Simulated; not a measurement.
# Molecular dynamics of ClH$_{5}$OSi$_{2}$

The input (input.yaml):

```yaml
crystal:
  periodic: [false, false, false]
  atoms:
    - { symbol: Si, position_ang: [0.04972, 0.052531, 0.001817] }
    - { symbol: Cl, position_ang: [-0.208816, 0.647714, 1.972767] }
    - { symbol: H, position_ang: [1.504149, 0.002228, -0.284512] }
    - { symbol: H, position_ang: [-0.650695, 1.038188, -0.860038] }
    - { symbol: O, position_ang: [-0.598266, -1.445488, -0.197906] }
    - { symbol: Si, position_ang: [-1.677064, -2.5361, 0.460965] }
    - { symbol: H, position_ang: [-1.167223, -3.035746, 1.77013] }
    - { symbol: H, position_ang: [-3.008829, -1.890604, 0.657856] }
    - { symbol: H, position_ang: [-1.804377, -3.668023, -0.496278] }
basis:
  gaussian: { orbitals: def2-SVP }
hamiltonian:
  xc: r2scan
  dispersion: d4
md:
  timestep: 0.5
  n_steps: 100
  ensemble: nvt_langevin
  temperature: 300.0
  initial_velocities: maxwell_boltzmann
  seed: 857782
  friction: 0.01
```

Command:

```bash
$ dft run input.yaml --threads 2 --pin off --max-ram 3072MiB --backend cpu --events-out ev --progress --plain --runs-dir out
```

It starts from a relaxed structure.

Output, in part (one step line in 2, the closing report, with atoms numbered from 0):

```
md step     0: t =     0.00 fs  T =   266.7 K  F+E_penalty+E_count = -30395.92138568 eV  E_kin = 0.310224 eV  (25 SCF iters)
md step     2: t =     1.00 fs  T =   262.5 K  F+E_penalty+E_count = -30395.90677822 eV  E_kin = 0.305405 eV  (31 SCF iters)
md step     4: t =     2.00 fs  T =   193.3 K  F+E_penalty+E_count = -30395.87146791 eV  E_kin = 0.224837 eV  (30 SCF iters)
md step     6: t =     3.00 fs  T =   169.2 K  F+E_penalty+E_count = -30395.83721763 eV  E_kin = 0.196832 eV  (31 SCF iters)
md step     8: t =     4.00 fs  T =   156.7 K  F+E_penalty+E_count = -30395.81520233 eV  E_kin = 0.182272 eV  (30 SCF iters)
md step    10: t =     5.00 fs  T =   134.6 K  F+E_penalty+E_count = -30395.80559971 eV  E_kin = 0.156571 eV  (31 SCF iters)
md step    12: t =     6.00 fs  T =   138.8 K  F+E_penalty+E_count = -30395.81355363 eV  E_kin = 0.161433 eV  (30 SCF iters)
md step    14: t =     7.00 fs  T =   168.0 K  F+E_penalty+E_count = -30395.82616707 eV  E_kin = 0.195476 eV  (28 SCF iters)
md step    16: t =     8.00 fs  T =   171.6 K  F+E_penalty+E_count = -30395.82475396 eV  E_kin = 0.199582 eV  (26 SCF iters)
md step    18: t =     9.00 fs  T =   175.2 K  F+E_penalty+E_count = -30395.79903766 eV  E_kin = 0.203759 eV  (31 SCF iters)
md step    20: t =    10.00 fs  T =   147.3 K  F+E_penalty+E_count = -30395.75411880 eV  E_kin = 0.171368 eV  (31 SCF iters)
md step    22: t =    11.00 fs  T =   121.1 K  F+E_penalty+E_count = -30395.72159459 eV  E_kin = 0.140859 eV  (30 SCF iters)
md step    24: t =    12.00 fs  T =   130.2 K  F+E_penalty+E_count = -30395.72325378 eV  E_kin = 0.151427 eV  (29 SCF iters)
md step    26: t =    13.00 fs  T =   152.9 K  F+E_penalty+E_count = -30395.75936633 eV  E_kin = 0.177821 eV  (29 SCF iters)
md step    28: t =    14.00 fs  T =   183.3 K  F+E_penalty+E_count = -30395.79947943 eV  E_kin = 0.213201 eV  (29 SCF iters)
md step    30: t =    15.00 fs  T =   194.6 K  F+E_penalty+E_count = -30395.81812197 eV  E_kin = 0.226434 eV  (31 SCF iters)
md step    32: t =    16.00 fs  T =   189.8 K  F+E_penalty+E_count = -30395.81250469 eV  E_kin = 0.220747 eV  (30 SCF iters)
md step    34: t =    17.00 fs  T =   176.4 K  F+E_penalty+E_count = -30395.78792870 eV  E_kin = 0.205225 eV  (26 SCF iters)
md step    36: t =    18.00 fs  T =   163.7 K  F+E_penalty+E_count = -30395.75847882 eV  E_kin = 0.190486 eV  (30 SCF iters)
md step    38: t =    19.00 fs  T =   162.6 K  F+E_penalty+E_count = -30395.73848458 eV  E_kin = 0.189104 eV  (30 SCF iters)
md step    40: t =    20.00 fs  T =   178.7 K  F+E_penalty+E_count = -30395.73972970 eV  E_kin = 0.207878 eV  (30 SCF iters)
md step    42: t =    21.00 fs  T =   211.1 K  F+E_penalty+E_count = -30395.76465866 eV  E_kin = 0.245536 eV  (30 SCF iters)
md step    44: t =    22.00 fs  T =   244.1 K  F+E_penalty+E_count = -30395.79884207 eV  E_kin = 0.284009 eV  (29 SCF iters)
md step    46: t =    23.00 fs  T =   269.1 K  F+E_penalty+E_count = -30395.82568565 eV  E_kin = 0.313106 eV  (30 SCF iters)
md step    48: t =    24.00 fs  T =   257.0 K  F+E_penalty+E_count = -30395.82822234 eV  E_kin = 0.298996 eV  (29 SCF iters)
md step    50: t =    25.00 fs  T =   234.5 K  F+E_penalty+E_count = -30395.81122399 eV  E_kin = 0.272754 eV  (30 SCF iters)
md step    52: t =    26.00 fs  T =   213.0 K  F+E_penalty+E_count = -30395.78474446 eV  E_kin = 0.247765 eV  (26 SCF iters)
md step    54: t =    27.00 fs  T =   201.4 K  F+E_penalty+E_count = -30395.76493852 eV  E_kin = 0.234251 eV  (31 SCF iters)
md step    56: t =    28.00 fs  T =   196.1 K  F+E_penalty+E_count = -30395.76579421 eV  E_kin = 0.228124 eV  (31 SCF iters)
md step    58: t =    29.00 fs  T =   229.2 K  F+E_penalty+E_count = -30395.78614399 eV  E_kin = 0.266693 eV  (31 SCF iters)
md step    60: t =    30.00 fs  T =   277.4 K  F+E_penalty+E_count = -30395.81644926 eV  E_kin = 0.322730 eV  (31 SCF iters)
md step    62: t =    31.00 fs  T =   280.9 K  F+E_penalty+E_count = -30395.83226660 eV  E_kin = 0.326797 eV  (31 SCF iters)
md step    64: t =    32.00 fs  T =   235.8 K  F+E_penalty+E_count = -30395.81672686 eV  E_kin = 0.274305 eV  (30 SCF iters)
md step    66: t =    33.00 fs  T =   198.6 K  F+E_penalty+E_count = -30395.78757140 eV  E_kin = 0.231083 eV  (31 SCF iters)
md step    68: t =    34.00 fs  T =   163.9 K  F+E_penalty+E_count = -30395.75565767 eV  E_kin = 0.190725 eV  (30 SCF iters)
md step    70: t =    35.00 fs  T =   143.3 K  F+E_penalty+E_count = -30395.74093007 eV  E_kin = 0.166756 eV  (30 SCF iters)
md step    72: t =    36.00 fs  T =   163.2 K  F+E_penalty+E_count = -30395.76332473 eV  E_kin = 0.189833 eV  (30 SCF iters)
md step    74: t =    37.00 fs  T =   212.5 K  F+E_penalty+E_count = -30395.80868542 eV  E_kin = 0.247248 eV  (30 SCF iters)
md step    76: t =    38.00 fs  T =   233.7 K  F+E_penalty+E_count = -30395.83584979 eV  E_kin = 0.271856 eV  (29 SCF iters)
md step    78: t =    39.00 fs  T =   216.6 K  F+E_penalty+E_count = -30395.82726590 eV  E_kin = 0.251925 eV  (29 SCF iters)
md step    80: t =    40.00 fs  T =   185.0 K  F+E_penalty+E_count = -30395.78816208 eV  E_kin = 0.215261 eV  (30 SCF iters)
md step    82: t =    41.00 fs  T =   131.5 K  F+E_penalty+E_count = -30395.74367708 eV  E_kin = 0.153005 eV  (30 SCF iters)
md step    84: t =    42.00 fs  T =   128.0 K  F+E_penalty+E_count = -30395.72033282 eV  E_kin = 0.148885 eV  (30 SCF iters)
md step    86: t =    43.00 fs  T =   136.7 K  F+E_penalty+E_count = -30395.72994099 eV  E_kin = 0.158996 eV  (30 SCF iters)
md step    88: t =    44.00 fs  T =   179.1 K  F+E_penalty+E_count = -30395.75929142 eV  E_kin = 0.208385 eV  (30 SCF iters)
md step    90: t =    45.00 fs  T =   228.1 K  F+E_penalty+E_count = -30395.78333343 eV  E_kin = 0.265383 eV  (30 SCF iters)
md step    92: t =    46.00 fs  T =   220.4 K  F+E_penalty+E_count = -30395.77448130 eV  E_kin = 0.256452 eV  (30 SCF iters)
md step    94: t =    47.00 fs  T =   201.8 K  F+E_penalty+E_count = -30395.74172223 eV  E_kin = 0.234744 eV  (30 SCF iters)
md step    96: t =    48.00 fs  T =   190.4 K  F+E_penalty+E_count = -30395.71624800 eV  E_kin = 0.221509 eV  (30 SCF iters)
md step    98: t =    49.00 fs  T =   184.8 K  F+E_penalty+E_count = -30395.71463762 eV  E_kin = 0.215027 eV  (30 SCF iters)
md step   100: t =    50.00 fs  T =   218.9 K  F+E_penalty+E_count = -30395.73939260 eV  E_kin = 0.254706 eV  (27 SCF iters)
Total energy: -30395.73940292 eV, -1117.0228200852 hartree
Atom 0 at     0.228432     0.015740     0.096408 Å, force    -2.026764    -0.879087    -0.049933 eV/Å
Atom 1 at    -0.425013     0.600429     1.961626 Å, force     0.113977     0.107413     0.411049 eV/Å
Atom 2 at     1.645222    -0.086862     0.045161 Å, force     1.263256    -0.124762    -0.011384 eV/Å
Atom 3 at    -0.341412     1.018617    -0.807973 Å, force     0.068584     0.215724    -0.381917 eV/Å
Atom 4 at    -0.493702    -1.471457    -0.206112 Å, force    -0.089158     0.346208     0.436562 eV/Å
Atom 5 at    -1.668985    -2.465506     0.498577 Å, force     0.153936    -0.656338     0.085151 eV/Å
Atom 6 at    -1.172206    -3.055982     1.842238 Å, force    -0.194854     0.369964    -0.857104 eV/Å
Atom 7 at    -3.016926    -1.843187     0.751685 Å, force     0.380928     0.266993    -0.035448 eV/Å
Atom 8 at    -1.970017    -3.571377    -0.505092 Å, force     0.330094     0.353886     0.403025 eV/Å
Dipole moment:     0.122716     0.028007    -0.144006 e Å
```

The run went to its last step. The mean temperature of the second half is 34 % below the set value. A run of 0.05 ps of so small a system gives no equilibrium averages.

The same pairs are bonded in the first frame and the last. Pairs count as bonded within 1.25 times the sum of covalent radii (0.12 Å more for H–H).

Last frame:

```xyz
9
Properties=species:S:1:pos:R:3
Si 0.228 0.016 0.096
Cl -0.425 0.600 1.962
H 1.645 -0.087 0.045
H -0.341 1.019 -0.808
O -0.494 -1.472 -0.206
Si -1.669 -2.466 0.499
H -1.172 -3.056 1.842
H -3.017 -1.843 0.752
H -1.970 -3.571 -0.505
```

The run took 5.4 min on 2 threads of Arm Neoverse V1 (shared host), peak memory 0.14 GiB.
